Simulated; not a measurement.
The gradient vanishes at this geometry of [SiH3]− (point group C3v).

```xyz
4

Si     0.0000     0.0000     0.4452
H      1.3194     0.0000    -0.3412
H     -0.6597     1.1427    -0.3412
H     -0.6597    -1.1427    -0.3412
```
Charge -1, spin multiplicity 1.

Task: Is this stationary point a minimum or a saddle point for Hartree-Fock/def2-TZVPD, restricted? Give the evidence from the Hessian.

Result: Minimum. Modes (cm⁻¹): 966, 1032, 1032, 1948, 1948, 1990.
